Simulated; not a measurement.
**Which isomer of CH6NOSb gives these data?**

These gas-phase data were calculated for one isomer of CH6NOSb at B3LYP-D3(BJ)/def2-SVP (harmonic, unscaled wavenumbers; equilibrium rotational constants with average atomic masses):

- rotational constants: 4.185, 3.855, 3.117 GHz
- all wavenumbers above 1500 cm⁻¹: 3814, 3591, 3490, 3165, 3158, 3044, 1539

Candidates:

(1) `C[NH][SbH][OH]`, a singlet
(2) `[CH3][Sb]([NH2])[OH]`, a singlet

Which structure fits?

Candidate (2). 2 modes lie between 3250 and 3800 cm⁻¹, one for each N–H bond, while (1) has 1.

The same quantities for all candidates:

```tsv
	rotational constants (GHz)	wavenumbers above 1500 cm⁻¹	E above the lowest, B3LYP-D3(BJ)/def2-SVP (kcal/mol)
(1)	6.368, 2.785, 2.1	3810, 3539, 3093, 3051, 2983, 1923	12.4
(2)	4.185, 3.855, 3.117	3814, 3591, 3490, 3165, 3158, 3044, 1539	0.0
```

Harmonic stretches to hydrogen usually lie a few per cent above observed fundamentals. Each candidate is one conformer. Atoms past krypton carry core potentials. Programs: an electronic-structure code.

Run times: 4 timed runs behind this (inputs of 10 atoms) took 22 to 88 s of wall time each, on 2 threads of Intel Xeon 6975P-C (Granite Rapids). The hosts were shared, so the times are rough. The program was a development build.
